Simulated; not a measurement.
Values are calculated unless marked as measured or tabulated.
Correlation energies from several functionals, in hartree. Species: Gd3+ [Xe] 4f7; Mg [Ne] 3s2. Code: a radial shooting solver on a logarithmic mesh with Libxc functionals. Model: non-relativistic Kohn-Sham, exchange-only LDA, spin-polarised, spherical densities, point nucleus. Every spin shell is full or empty, so the densities are truly spherical. Functionals are evaluated on that one density, not self-consistently.

functional     Gd3+        Mg
PW92        -6.1702  -0.88568
VWN5        -6.1967  -0.88979
PZ          -6.1629  -0.88309
Wigner      -3.2265  -0.60399
Chachiyo    -6.0882  -0.86856
PBEsol      -3.9601  -0.48165
P86         -3.9695  -0.46144
PW91        -3.7928  -0.44668
AM05        -5.7831  -0.79613
OP (B88)    -3.1513  -0.44265
revTPSS     -3.5518  -0.42518
SCAN        -3.5448  -0.40992
Tao-Mo      -3.4224  -0.36690

Of two timed runs behind this, the shorter took 0.19 s of wall time and the longer 0.36 s, on one thread (processor not recorded).
